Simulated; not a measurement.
`CB(C)[SiH2]N` + `F[SiH2]C(F)[SiH3]` → `CB(C)[SiH2]F` + `N[SiH2]C(F)[SiH3]`  (redistribution)

Gas-phase electronic energies from the program, PBE0-D4/def2-TZVP geometries. CBS: MP2 limit from def2 TZ/QZ plus the TZ coupled-cluster correction, frozen cores. Functionals use def2-TZVPP. One conformer a species, not always the lowest.

| level | ΔE (kJ/mol) |
| --- | --- |
| PBE0-D4 | -14.8 |
| PBE0 | -14.1 |
| SCS-MP2/def2-TZVPP | -12.1 |
| SCS-MP2/def2-QZVPP | -12.4 |

Question: What does CCSD(T)/CBS give? (An estimate is asked.)

Answer: the program gave: -12.9 kJ/mol. The listed levels differ from it by -1.9, -1.2, 0.8, 0.5 kJ/mol.

Largest T1 diagnostic among the species: 0.012.

CCSD(T)/CBS has its own doubt, a few kJ/mol and more with outer-core shells, so smaller differences from it don't rank the levels.

Wall times of runs on species here: CCSD(T)/def2-TZVPP single point (4 runs), 2 to 7.3 min each. They ran on 4 threads of Arm Neoverse V1 or Intel Xeon Platinum 8488C (where recorded). Some shared hosts; development build.
